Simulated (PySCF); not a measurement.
Two species compared at the same levels of theory.

First species: C7H14GeS.
SMILES: `C[C](=S)[GeH]1[CH2]CCC[CH2]1`

Second species: ZnMe2(en), C₄H₁₄N₂Zn (singlet state).
Bonds: Zn1–C2, Zn1–C6, Zn1–N10, Zn1–N13, N10–C11, C11–C12, C12–N13. Hydrogens: H3, H4, H5 on C2; H7, H8, H9 on C6; H14, H15 on N10; H16, H17 on C11; H18, H19 on C12; H20, H21 on N13.

Levels: PBE0/def2-SVPD for HOMO energy, LUMO energy, HOMO–LUMO gap and static isotropic polarisability; TDDFT PBE0/def2-SVPD for lowest singlet excitation; TDA PBE0/def2-SVPD for lowest triplet excitation (Tamm–Dancoff). Geometries: PBE0-D3(BJ)/def2-SVP. Each structure is a single optimised conformer of the isolated species, non-relativistic unless stated. Electronic properties by PySCF.

```json
{"property": "HOMO energy", "column X": "-6.08 eV", "column Y": "-5.73 eV"}
{"property": "LUMO energy", "column X": "-2.22 eV", "column Y": "0.09 eV"}
{"property": "HOMO–LUMO gap", "column X": "3.86 eV", "column Y": "5.82 eV"}
{"property": "lowest singlet excitation", "column X": "2.15 eV", "column Y": "4.95 eV"}
{"property": "lowest triplet excitation (Tamm–Dancoff)", "column X": "1.63 eV", "column Y": "4.85 eV"}
{"property": "static isotropic polarisability", "column X": "132.7 au", "column Y": "96.6 au"}
```

Which column belongs to which species?

Column X is the first species and column Y the second. The first has 23 atoms and 104 electrons, the second 21 and 82.

How does each property change from the first species to the second?

HOMO energy +0.35 eV; LUMO energy +2.31 eV; HOMO–LUMO gap +1.96 eV; lowest singlet excitation +2.80 eV; lowest triplet excitation (Tamm–Dancoff) +3.22 eV; static isotropic polarisability -36.1 au.

On the first: In wavenumbers S1 is 17300 cm⁻¹ (1 eV = 8065.54 cm⁻¹). S1 lies 1.71 eV below the HOMO–LUMO gap; its leading configuration is HOMO→LUMO, weight 1.00. The calculation is non-relativistic and has no spin–orbit coupling, an omission that weighs most on germanium.

On the second: The 15 singlets span 4.95 to 7.07 eV, and their oscillator strengths add up to 0.38. The polarisability is 14.32 Å³ as a volume (1 au = 0.148185 Å³), or 1.18 au for each of the 82 electrons.

Of two timed runs behind this (TDDFT PBE0/def2-SVPD; inputs of 21 to 23 atoms), the shorter took 28 s of wall time and the longer 5.3 min, on 1 to 2 threads of AMD EPYC 9R45 or Arm Neoverse V1. The hosts were shared, so the times are rough.
